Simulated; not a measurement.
Species: the fermium ion Fm39+. Configuration: [Kr] 4d10 4f14 5s1. All-electron calculation, scalar-relativistic Kohn-Sham, exchange-only r2SCAN, spin-polarised, spherical densities, finite nucleus; open shells are filled with parallel spins first (spin-orbit coupling, left out, can overturn this in heavy ions); meta-GGA in the generalised Kohn-Sham scheme; Fermi nuclear charge, rms radius 5.89 fm (estimated from 0.836 A^(1/3) + 0.57 fm). Program: a radial shooting solver on a logarithmic mesh with Libxc functionals.

Local quantities along the radius. ELF = 1/(1 + alpha^2) is the electron localisation function; alpha = (tau - tau_W)/tau_unif compares the Pauli kinetic energy density with that of the uniform gas (summed over spins). tau is taken from the large components.

r (bohr)	ELF	alpha
0.00108	1.000	0.02046
0.001227	1.000	0.02223
0.001395	0.999	0.02434
0.001585	0.999	0.02689
0.001802	0.999	0.02999
0.002048	0.999	0.03381
0.002327	0.999	0.03857
0.002645	0.998	0.04458
0.003006	0.997	0.05228
0.003417	0.996	0.06232
0.003883	0.994	0.07563
0.004413	0.991	0.09358
0.005016	0.986	0.1183
0.005701	0.977	0.1528
0.006479	0.961	0.2019
0.007364	0.931	0.2727
0.00837	0.877	0.3750
0.009513	0.787	0.5206
0.01081	0.659	0.7191
0.01229	0.518	0.9648
0.01397	0.404	1.216
0.01587	0.342	1.386
0.01804	0.340	1.394
0.0205	0.395	1.237
0.0233	0.496	1.007
0.02649	0.611	0.7978
0.0301	0.700	0.6540
0.03421	0.746	0.5843
0.03889	0.742	0.5900
0.0442	0.682	0.6825
0.05023	0.564	0.8799
0.05709	0.427	1.159
0.06489	0.351	1.361
0.07375	0.375	1.290
0.08382	0.489	1.022
0.09526	0.622	0.7803
0.1083	0.695	0.6624
0.1231	0.683	0.6807
0.1399	0.574	0.8618
0.159	0.406	1.209
0.1807	0.322	1.452
0.2053	0.391	1.249
0.2334	0.556	0.8937
0.2652	0.683	0.6816
0.3015	0.727	0.6135
0.3426	0.702	0.6515
0.3894	0.613	0.7952
0.4426	0.463	1.078
0.503	0.297	1.539
0.5717	0.177	2.160
0.6498	0.110	2.840
0.7385	0.072	3.589
0.8394	0.042	4.753
0.954	0.019	7.219
1.084	0.005	13.45
1.232	0.001	32.29
1.401	0.000	103.9

On this mesh the ELF has minima near r = 0.018, 0.065, 0.18 bohr, which separate the shells, and maxima near 0.034 (0.75), 0.11 (0.70), 0.30 (0.73).

Time and hardware: the calculation behind this took 0.2 s of wall time on one thread (processor not recorded).
